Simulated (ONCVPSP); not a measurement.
PBEsol ONCV dataset for mendelevium, fully relativistic all-electron reference.

ONCVPSP 4.0.1 was run on this input:

```
# ATOM AND REFERENCE CONFIGURATION
# atsym  z   nc   nv     iexc    psfile
  Md 101.00   13    4  -116133      upf
#
#   n    l    f
    1    0    2.00
    2    0    2.00
    2    1    6.00
    3    0    2.00
    3    1    6.00
    3    2   10.00
    4    0    2.00
    4    1    6.00
    4    2   10.00
    4    3   14.00
    5    0    2.00
    5    1    6.00
    5    2   10.00
    5    3   13.00
    6    0    2.00
    6    1    6.00
    7    0    1.50
#
# PSEUDOPOTENTIAL AND OPTIMIZATION
# lmax
    3
#
#   l,   rc,      ep,       ncon, nbas, qcut
    0    2.20    0.00    4    9    5.60
    1    2.15    0.00    4    9    7.70
    2    1.85    0.04    4    7    4.50
    3    1.20    0.00    3    8   14.60
#
# LOCAL POTENTIAL
# lloc, lpopt,  rc(5),   dvloc0
    3    5    1.20    0.00
#
# VANDERBILT-KLEINMAN-BYLANDER PROJECTORs
# l, nproj, debl
    0    2    3.80
    1    3    1.30
    2    1    2.00
    3    0    0.80
#
# MODEL CORE CHARGE
# icmod, fcfact, rcfact
    1    0.25    0.00
#
# LOG DERIVATIVE ANALYSIS
# epsh1, epsh2, depsh
   -4.00    5.00    0.02
#
# OUTPUT GRID
# rlmax, drl
    6.00    0.01
#
# TEST CONFIGURATIONS
# ncnf
    4
# nvcnf
#   n    l    f
    4
    5    3   13.00
    6    0    2.00
    6    1    6.00
    7    0    2.00
#
    4
    5    3   13.00
    6    0    2.00
    6    1    6.00
    7    0    1.00
#
    4
    5    3   13.00
    6    0    2.00
    6    1    6.00
    7    0    0.00
#
    5
    5    3   13.00
    6    0    2.00
    6    1    6.00
    7    0    1.00
    7    1    1.00
#
```

Command:

```bash
oncvpspr.x < Md.dat > Md.out
```

The program printed (shortened: citation, most of the input echo, consistency checks and plot data are left out):

```
[... start of the log left out ...]
Calculating optimized projector #   1

 for l=   3

    Fraction of norm inside rc  0.693493
    Optimizing pswf for qcut=  14.59 a_B^-1,  ecut= 106.43 Ha
    Residual kinetic energy error=  3.03D-07 Ha

    Energy error per electron        Cutoff
         Ha          eV             Ha
         0.01000     0.27211       65.88
         0.00100     0.02721       78.11
         0.00010     0.00272       88.13
         0.00001     0.00027       95.73

Construct Vanderbilt / Kleinmman-Bylander projectors

B matrix Hermiticity error, ll=  0  kap= -1
   1   2    2.6942D-04

  Orthonormal projector coefficients  2.1267E+01  1.4630E+00

B matrix Hermiticity error, ll=  1  kap= -2
   1   2    1.7551D-04
   1   3   -3.1992D-04
   2   3    1.0153D-04

  Orthonormal projector coefficients  1.9192E+01  2.2045E+00  2.3958E-01

B matrix Hermiticity error, ll=  1  kap=  1
   1   2    2.7733D-04
   1   3   -4.7601D-04
   2   3    1.1507D-04

  Orthonormal projector coefficients  2.0803E+01  3.0191E+00  3.2946E-01
oncvpsp_r: lschvkbb convergence ERROR, n= 4  l= 3
```

The run stopped because the bound-state solver with the separable projectors failed.

The run took about 2.4 s on one core of a shared server CPU.
